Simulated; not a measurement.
Results of a calculation; reference values are marked as such.
Task: The mean radii <r> (bohr) of the occupied orbitals of an atom or ion are listed with their occupations. Code: a radial shooting solver on a logarithmic mesh with Libxc functionals. Model: non-relativistic Kohn-Sham, LDA (Slater exchange, Perdew-Wang correlation), spin-unpolarised, spherical densities, point nucleus.

| orbital | occ. | <r> |
|---|---|---|
| 1s | 2 | 0.01453 |
| 2s | 2 | 0.06054 |
| 2p | 6 | 0.05097 |
| 3s | 2 | 0.1493 |
| 3p | 6 | 0.1411 |
| 3d | 10 | 0.1217 |
| 4s | 2 | 0.3120 |
| 4p | 6 | 0.3094 |
| 4d | 10 | 0.3016 |
| 4f | 14 | 0.2814 |
| 5s | 2 | 0.6231 |
| 5p | 6 | 0.6425 |
| 5d | 10 | 0.6930 |
| 6s | 2 | 1.386 |
| 5f | 14 | 0.8782 |
| 6p | 6 | 1.532 |
| 7s | 1 | 3.140 |

Name the element and its charge.

Result: Z = 104, rutherfordium, charge +3: Rf3+ in [Rn] 5f14 7s1. The 1s radius gives Z: for a bare nucleus <r> = 1.5/Z, 0.01442 bohr for Z = 104, and screening makes it slightly larger (0.01453 here). The occupations add up to 101, and the charge is Z minus that.

Run time: the run behind this took 0.95 s of wall time on one thread (processor not recorded).
